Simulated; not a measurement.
The numbers below are computed, except where a source is named.
Question: All-electron atom: Md2+ in [Rn] 5f13 (the NIST ground configuration). Level of theory: scalar-relativistic Kohn-Sham, LDA (Slater exchange, VWN5 correlation), spin-polarised, spherical densities, finite nucleus; open shells are filled with parallel spins first (spin-orbit coupling, left out, can overturn this in heavy ions); Fermi nuclear charge, rms radius 5.89 fm (estimated from 0.836 A^(1/3) + 0.57 fm) (a radial shooting solver on a logarithmic mesh with Libxc functionals). Some entries of the table are withheld. Estimate them.

orbital,occ.,eigenvalue (hartree),r(max) (bohr)
1s down,1,-5369.804,0.006782
1s up,1,-5369.804,0.006782
2s up,1,-1042.404,0.04157
2s down,1,-1042.403,0.04157
2p up,3,-834.4820,0.03660
2p down,3,-834.4816,0.03660
3s up,1,-271.1298,0.1185
3s down,1,-271.1245,0.1185
3p up,3,-214.6148,0.1237
3p down,3,-214.6092,0.1237
3d up,5,-172.4064,0.1016
3d down,5,-172.4018,0.1016
4s up,1,-72.97106,0.2628
4s down,1,-72.96716,0.2628
4p up,3,-54.58080,0.2856
4p down,3,-54.57717,0.2856
4d up,5,-38.50947,0.2880
4d down,5,-38.50546,0.2880
4f up,7,-22.34781,0.2456
4f down,7,-22.34228,0.2456
5s up,1,-17.23766,0.5329
5s down,1,-17.22178,0.5328
5p up,3,-11.29899,0.5980
5p down,3,-11.27965,0.5979
5d up,5,(1),0.6661
5d down,5,(2),0.6659
6s up,1,(3),1.117
6s down,1,(4),1.118
6p up,3,-1.49694,1.371
6p down,3,-1.48464,1.373
5f up,7,-0.76725,0.8050
5f down,6,-0.74737,0.8050

Answer: 
(1) 5d up eigenvalue (hartree): -5.76450
(2) 5d down eigenvalue (hartree): -5.74295
(3) 6s up eigenvalue (hartree): -2.84332
(4) 6s down eigenvalue (hartree): -2.82549

Timing: the run behind this took 0.34 s of wall time on one thread (processor not recorded).
